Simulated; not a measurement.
All values below come from CAM-B3LYP-D3(BJ)/def2-TZVP run with an electronic-structure code. In this run the bonds changed from the drawn structure N=c1bn1. No frequencies were computed at this level; a stability line speaks of the orbitals, not of the geometry.

Input:
```yaml
crystal:
  periodic: [false, false, false]
  atoms:
    - { symbol: N, position_ang: [1.084193, -0.407178, 0.051015] }
    - { symbol: C, position_ang: [-0.118189, -0.202807, 0.096831] }
    - { symbol: B, position_ang: [-1.54007, -0.410699, 0.338328] }
    - { symbol: N, position_ang: [-1.182514, 0.76357, -0.187893] }
    - { symbol: H, position_ang: [1.756579, 0.257114, -0.29828] }
basis:
  gaussian: { orbitals: def2-tzvp }
hamiltonian:
  xc: cam_b3lyp
  dispersion: d3bj
relax:
  max_steps: 150
```

Output:

```
[...]
703 factors; their error is unknown
213 factors; integrals over basis functions are off by at most 3.0e-6 eV
mean field -4704.86831399 eV, -172.9007214650 hartree, gradient 1.1e-5 eV, S^2 0.000000; 0 other end points of the search recorded, 0 dependent functions left out
reference -4704.86841352 eV, -172.9007251226 hartree; 13, 13 occupied and 117, 117 virtual orbitals, 703 factors
relax step   5: F+E_penalty+E_count = -4704.93278324 eV  Δ(F+E_penalty+E_count) = -1.540e-2 eV  max|allowed force component| = 1.034e0 eV/Å  Δτ_max = 0.1412 Å  (43 SCF iters, accepted)
these checks for a lower state are left out or cut short: starts, cluster_reference, orbital_swaps, neighbouring_geometries, increment
703 factors; their error is unknown
213 factors; integrals over basis functions are off by at most 2.7e-6 eV
mean field -4704.75268384 eV, -172.8964721351 hartree, gradient 1.4e-5 eV, S^2 0.000000; 0 other end points of the search recorded, 0 dependent functions left out
reference -4704.75278312 eV, -172.8964757836 hartree; 13, 13 occupied and 117, 117 virtual orbitals, 703 factors
relax step   6: F+E_penalty+E_count = -4704.81652267 eV  Δ(F+E_penalty+E_count) = +1.163e-1 eV  max|allowed force component| = 2.571e0 eV/Å  Δτ_max = 0.1984 Å  (40 SCF iters, rejected (line search))
these checks for a lower state are left out or cut short: starts, cluster_reference, orbital_swaps, neighbouring_geometries, increment
703 factors; their error is unknown
213 factors; integrals over basis functions are off by at most 2.9e-6 eV
mean field evaluation 64: about -4704.9206 eV, gradient 8.6e-6 eV
mean field -4704.92056934 eV, -172.9026418136 hartree, gradient 8.6e-6 eV, S^2 0.000000; 0 other end points of the search recorded, 0 dependent functions left out
reference -4704.92066905 eV, -172.9026454780 hartree; 13, 13 occupied and 117, 117 virtual orbitals, 703 factors
relax step   7: F+E_penalty+E_count = -4704.98481922 eV  Δ(F+E_penalty+E_count) = -5.204e-2 eV  max|allowed force component| = 6.068e-1 eV/Å  Δτ_max = 0.0992 Å  (38 SCF iters, accepted)
these checks for a lower state are left out or cut short: starts, cluster_reference, orbital_swaps, neighbouring_geometries, increment
703 factors; their error is unknown
213 factors; integrals over basis functions are off by at most 2.8e-6 eV
mean field -4704.95945194 eV, -172.9040707226 hartree, gradient 1.9e-5 eV, S^2 0.000000; 0 other end points of the search recorded, 0 dependent functions left out
reference -4704.95955155 eV, -172.9040743833 hartree; 13, 13 occupied and 117, 117 virtual orbitals, 703 factors
relax step   8: F+E_penalty+E_count = -4705.02434129 eV  Δ(F+E_penalty+E_count) = -3.952e-2 eV  max|allowed force component| = 6.966e-1 eV/Å  Δτ_max = 0.0974 Å  (45 SCF iters, accepted)
these checks for a lower state are left out or cut short: starts, cluster_reference, orbital_swaps, neighbouring_geometries, increment
703 factors; their error is unknown
213 factors; integrals over basis functions are off by at most 2.8e-6 eV
mean field -4704.98557751 eV, -172.9050308197 hartree, gradient 1.8e-5 eV, S^2 0.000000; 0 other end points of the search recorded, 0 dependent functions left out
reference -4704.98567657 eV, -172.9050344602 hartree; 13, 13 occupied and 117, 117 virtual orbitals, 703 factors
relax step   9: F+E_penalty+E_count = -4705.05183660 eV  Δ(F+E_penalty+E_count) = -2.750e-2 eV  max|allowed force component| = 2.171e0 eV/Å  Δτ_max = 0.1483 Å  (44 SCF iters, accepted)
these checks for a lower state are left out or cut short: starts, cluster_reference, orbital_swaps, neighbouring_geometries, increment
703 factors; their error is unknown
213 factors; integrals over basis functions are off by at most 2.8e-6 eV
mean field -4704.92625604 eV, -172.9028507960 hartree, gradient 1.5e-5 eV, S^2 0.000000; 0 other end points of the search recorded, 0 dependent functions left out
reference -4704.92635437 eV, -172.9028544095 hartree; 13, 13 occupied and 117, 117 virtual orbitals, 703 factors
relax step  10: F+E_penalty+E_count = -4704.99162238 eV  Δ(F+E_penalty+E_count) = +6.021e-2 eV  max|allowed force component| = 2.930e0 eV/Å  Δτ_max = 0.1381 Å  (46 SCF iters, rejected (line search))
these checks for a lower state are left out or cut short: starts, cluster_reference, orbital_swaps, neighbouring_geometries, increment
703 factors; their error is unknown
213 factors; integrals over basis functions are off by at most 2.7e-6 eV
mean field -4705.03390616 eV, -172.9068068648 hartree, gradient 2.3e-5 eV, S^2 0.000000; 0 other end points of the search recorded, 0 dependent functions left out
reference -4705.03400488 eV, -172.9068104927 hartree; 13, 13 occupied and 117, 117 virtual orbitals, 703 factors
relax step  11: F+E_penalty+E_count = -4705.09976805 eV  Δ(F+E_penalty+E_count) = -4.793e-2 eV  max|allowed force component| = 1.912e0 eV/Å  Δτ_max = 0.0673 Å  (39 SCF iters, accepted)
these checks for a lower state are left out or cut short: starts, cluster_reference, orbital_swaps, neighbouring_geometries, increment
703 factors; their error is unknown
213 factors; integrals over basis functions are off by at most 2.7e-6 eV
mean field evaluation 96: about -4704.9619 eV, gradient 6.1e0 eV
mean field -4705.11468949 eV, -172.9097755975 hartree, gradient 2.2e-5 eV, S^2 0.000000; 0 other end points of the search recorded, 0 dependent functions left out
reference -4705.11478799 eV, -172.9097792173 hartree; 13, 13 occupied and 117, 117 virtual orbitals, 703 factors
relax step  12: F+E_penalty+E_count = -4705.18017432 eV  Δ(F+E_penalty+E_count) = -8.041e-2 eV  max|allowed force component| = 1.588e0 eV/Å  Δτ_max = 0.0998 Å  (37 SCF iters, accepted)
these checks for a lower state are left out or cut short: starts, cluster_reference, orbital_swaps, neighbouring_geometries, increment
703 factors; their error is unknown
213 factors; integrals over basis functions are off by at most 3.3e-6 eV
mean field -4705.22791170 eV, -172.9139364371 hartree, gradient 1.2e-5 eV, S^2 0.000000; 0 other end points of the search recorded, 0 dependent functions left out
reference -4705.22801089 eV, -172.9139400822 hartree; 13, 13 occupied and 117, 117 virtual orbitals, 703 factors
relax step  13: F+E_penalty+E_count = -4705.29262167 eV  Δ(F+E_penalty+E_count) = -1.124e-1 eV  max|allowed force component| = 1.007e0 eV/Å  Δτ_max = 0.1494 Å  (45 SCF iters, accepted)
these checks for a lower state are left out or cut short: starts, cluster_reference, orbital_swaps, neighbouring_geometries, increment
703 factors; their error is unknown
213 factors; integrals over basis functions are off by at most 4.8e-6 eV
mean field -4705.05327081 eV, -172.9075185026 hartree, gradient 1.3e-5 eV, S^2 0.000000; 0 other end points of the search recorded, 0 dependent functions left out
reference -4705.05337040 eV, -172.9075221626 hartree; 13, 13 occupied and 117, 117 virtual orbitals, 703 factors
relax step  14: F+E_penalty+E_count = -4705.11720762 eV  Δ(F+E_penalty+E_count) = +1.754e-1 eV  max|allowed force component| = 8.793e0 eV/Å  Δτ_max = 0.1959 Å  (44 SCF iters, rejected (line search))
these checks for a lower state are left out or cut short: starts, cluster_reference, orbital_swaps, neighbouring_geometries, increment
703 factors; their error is unknown
213 factors; integrals over basis functions are off by at most 4.0e-6 eV
mean field -4705.30084511 eV, -172.9166166903 hartree, gradient 2.2e-5 eV, S^2 0.000000; 0 other end points of the search recorded, 0 dependent functions left out
reference -4705.30094458 eV, -172.9166203459 hartree; 13, 13 occupied and 117, 117 virtual orbitals, 703 factors
relax step  15: F+E_penalty+E_count = -4705.36515037 eV  Δ(F+E_penalty+E_count) = -7.253e-2 eV  max|allowed force component| = 7.898e-1 eV/Å  Δτ_max = 0.0952 Å  (38 SCF iters, accepted)
these checks for a lower state are left out or cut short: starts, cluster_reference, orbital_swaps, neighbouring_geometries, increment
703 factors; their error is unknown
213 factors; integrals over basis functions are off by at most 4.8e-6 eV
mean field evaluation 128: about -4705.3661 eV, gradient 3.2e-1 eV
mean field -4705.36651912 eV, -172.9190301657 hartree, gradient 2.1e-5 eV, S^2 0.000000; 0 other end points of the search recorded, 0 dependent functions left out
reference -4705.36661854 eV, -172.9190338194 hartree; 13, 13 occupied and 117, 117 virtual orbitals, 703 factors
relax step  16: F+E_penalty+E_count = -4705.43026096 eV  Δ(F+E_penalty+E_count) = -6.511e-2 eV  max|allowed force component| = 4.813e-1 eV/Å  Δτ_max = 0.0993 Å  (38 SCF iters, accepted)
these checks for a lower state are left out or cut short: starts, cluster_reference, orbital_swaps, neighbouring_geometries, increment
703 factors; their error is unknown
213 factors; integrals over basis functions are off by at most 5.5e-6 eV
mean field -4705.43394191 eV, -172.9215079076 hartree, gradient 1.2e-5 eV, S^2 0.000000; 0 other end points of the search recorded, 0 dependent functions left out
reference -4705.43404140 eV, -172.9215115637 hartree; 13, 13 occupied and 117, 117 virtual orbitals, 703 factors
relax step  17: F+E_penalty+E_count = -4705.49684928 eV  Δ(F+E_penalty+E_count) = -6.659e-2 eV  max|allowed force component| = 1.255e0 eV/Å  Δτ_max = 0.1496 Å  (45 SCF iters, accepted)
these checks for a lower state are left out or cut short: starts, cluster_reference, orbital_swaps, neighbouring_geometries, increment
703 factors; their error is unknown
213 factors; integrals over basis functions are off by at most 6.2e-6 eV
mean field -4705.55279401 eV, -172.9258756418 hartree, gradient 1.5e-5 eV, S^2 0.000000; 0 other end points of the search recorded, 0 dependent functions left out
reference -4705.55289551 eV, -172.9258793716 hartree; 13, 13 occupied and 117, 117 virtual orbitals, 703 factors
relax step  18: F+E_penalty+E_count = -4705.61486745 eV  Δ(F+E_penalty+E_count) = -1.180e-1 eV  max|allowed force component| = 6.408e-1 eV/Å  Δτ_max = 0.1992 Å  (44 SCF iters, accepted)
these checks for a lower state are left out or cut short: starts, cluster_reference, orbital_swaps, neighbouring_geometries, increment
703 factors; their error is unknown
213 factors; integrals over basis functions are off by at most 1.3e-5 eV
mean field -4705.62234159 eV, -172.9284314681 hartree, gradient 2.3e-5 eV, S^2 0.000000; 0 other end points of the search recorded, 0 dependent functions left out
reference -4705.62244468 eV, -172.9284352566 hartree; 13, 13 occupied and 117, 117 virtual orbitals, 703 factors
relax step  19: F+E_penalty+E_count = -4705.68385743 eV  Δ(F+E_penalty+E_count) = -6.899e-2 eV  max|allowed force component| = 3.324e-1 eV/Å  Δτ_max = 0.1992 Å  (44 SCF iters, accepted)
these checks for a lower state are left out or cut short: starts, cluster_reference, orbital_swaps, neighbouring_geometries, increment
703 factors; their error is unknown
213 factors; integrals over basis functions are off by at most 1.4e-5 eV
mean field evaluation 160: about -4705.6378 eV, gradient 2.6e-3 eV
mean field -4705.63777346 eV, -172.9289985787 hartree, gradient 1.4e-5 eV, S^2 0.000000; 0 other end points of the search recorded, 0 dependent functions left out
reference -4705.63787656 eV, -172.9290023676 hartree; 13, 13 occupied and 117, 117 virtual orbitals, 703 factors
relax step  20: F+E_penalty+E_count = -4705.69929157 eV  Δ(F+E_penalty+E_count) = -1.543e-2 eV  max|allowed force component| = 2.976e-1 eV/Å  Δτ_max = 0.1173 Å  (37 SCF iters, accepted)
these checks for a lower state are left out or cut short: starts, cluster_reference, orbital_swaps, neighbouring_geometries, increment
703 factors; their error is unknown
213 factors; integrals over basis functions are off by at most 1.4e-5 eV
mean field -4705.63833139 eV, -172.9290190823 hartree, gradient 2.3e-5 eV, S^2 0.000000; 0 other end points of the search recorded, 0 dependent functions left out
reference -4705.63843455 eV, -172.9290228735 hartree; 13, 13 occupied and 117, 117 virtual orbitals, 703 factors
relax step  21: F+E_penalty+E_count = -4705.69982366 eV  Δ(F+E_penalty+E_count) = -5.321e-4 eV  max|allowed force component| = 1.249e-2 eV/Å  Δτ_max = 0.0143 Å  (37 SCF iters, accepted)
these checks for a lower state are left out or cut short: starts, cluster_reference, orbital_swaps, neighbouring_geometries, increment
703 factors; their error is unknown
213 factors; integrals over basis functions are off by at most 1.4e-5 eV
mean field -4705.63833833 eV, -172.9290193373 hartree, gradient 2.3e-5 eV, S^2 0.000000; 0 other end points of the search recorded, 0 dependent functions left out
reference -4705.63844151 eV, -172.9290231292 hartree; 13, 13 occupied and 117, 117 virtual orbitals, 703 factors
relax step  22: F+E_penalty+E_count = -4705.69983363 eV  Δ(F+E_penalty+E_count) = -9.971e-6 eV  max|allowed force component| = 4.301e-3 eV/Å  Δτ_max = 0.0024 Å  (39 SCF iters, accepted)
703 factors; their error is unknown
213 factors; integrals over basis functions are off by at most 1.4e-5 eV
mean field evaluation 192: about -4705.6317 eV, gradient 1.3e-1 eV
mean field -4705.63833833 eV, -172.9290193373 hartree, gradient 2.3e-5 eV, S^2 0.000000; 1 other end points of the search recorded, 0 dependent functions left out
reference -4705.63844151 eV, -172.9290231292 hartree; 13, 13 occupied and 117, 117 virtual orbitals, 703 factors
Total energy: -4705.69993682 eV, -172.9312830401 hartree
Atom 0 at     1.300025    -0.248498    -0.038688 Å, force     0.000672    -0.000040    -0.000062 eV/Å
Atom 1 at     0.169185    -0.032596    -0.004924 Å, force    -0.001256     0.000444    -0.000046 eV/Å
Atom 2 at    -1.262223     0.240817     0.037760 Å, force     0.004301    -0.000666    -0.000197 eV/Å
Atom 3 at    -2.486893     0.475300     0.074039 Å, force    -0.002950     0.000340     0.000184 eV/Å
Atom 4 at     2.279905    -0.435023    -0.068186 Å, force    -0.000768    -0.000078     0.000120 eV/Å
Dipole moment:     1.823847    -0.348418    -0.054368 e Å
```

Cost: about 70 core-seconds (a rough figure).
